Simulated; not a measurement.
`O[B]([GeH3])CCl` + `C1=CN1` → `[GeH3][N]1C=C1` + `OBCCl`  (cleavage of the Ge–B bond)

Calculated with an electronic-structure code (gas phase, PBE0-D4/def2-TZVP geometries, no zero-point term in ΔE). CCSD(T)/CBS adds triple-zeta CCSD(T) − MP2 to the extrapolated MP2 energy (def2 sets, frozen cores). For Ge outer-core shells are correlated without core-valence functions, which leaves a few kJ/mol of doubt a bond. Scalar relativity is left out up to krypton. Each species was taken in one conformer, which may not be the lowest.

`O[B]([GeH3])CCl`:

```xyz
11

O     0.380   -1.617   -0.886
B    -0.061   -0.468   -0.329
Ge    0.892    0.378    1.320
C    -1.323    0.194   -1.008
Cl   -0.638    1.604   -1.887
H     1.178   -1.972   -0.485
H    -0.049    0.394    2.541
H     1.371    1.818    1.087
H     2.123   -0.473    1.709
H    -2.067    0.585   -0.315
H    -1.806   -0.445   -1.747
```

`C1=CN1`:

```xyz
6

C    -0.702   -0.204    0.153
C     0.331   -0.348   -0.572
N     0.265    0.945    0.191
H    -1.683   -0.433    0.522
H     0.949   -0.798   -1.325
H     0.840    0.839    1.031
```

`[GeH3][N]1C=C1`:

```xyz
9

Ge    0.047    0.634    1.215
N     0.373    0.487   -0.633
C     0.530   -0.907   -1.175
C    -0.590   -0.362   -1.416
H     1.406    0.807    1.916
H    -0.678   -0.622    1.757
H    -0.819    1.886    1.438
H     1.296   -1.657   -1.244
H    -1.564   -0.266   -1.858
```

`OBCCl`:

Cartesian coordinates in Å:
```
O -0.569 1.285 0.973
B -0.543 0.633 -0.198
C 0.325 -0.663 -0.420
Cl 1.243 -1.136 1.044
H 0.002 0.854 1.626
H -1.208 1.060 -1.099
H 1.049 -0.520 -1.225
H -0.299 -1.514 -0.701
```

| species | CCSD(T)/CBS(def2) energy (Eh) |
| --- | --- |
| `O[B]([GeH3])CCl` | -2677.56471 |
| `C1=CN1` | -132.46664 |
| `[GeH3][N]1C=C1` | -2209.77329 |
| `OBCCl` | -600.26080 |

**Question.** Work out ΔE.

**Answer.** ΔE = (-2209.77329) + (-600.26080) − (-2677.56471) − (-132.46664) = -0.00274 Eh = -1.7 kcal/mol.

Largest T1 diagnostic among the species: 0.013.

Wall times of runs on species here (6 to 11 atoms): PBE0-D4/def2-TZVP relaxation (4 runs), 6 to 36 s each on 2 to 4 threads; PBE0-D4/def2-TZVP vibrational analysis (3 runs), 23 s to 2.4 min each on 2 threads. The processor was Arm Neoverse V2. The hosts were shared with other jobs. The program was a development build.
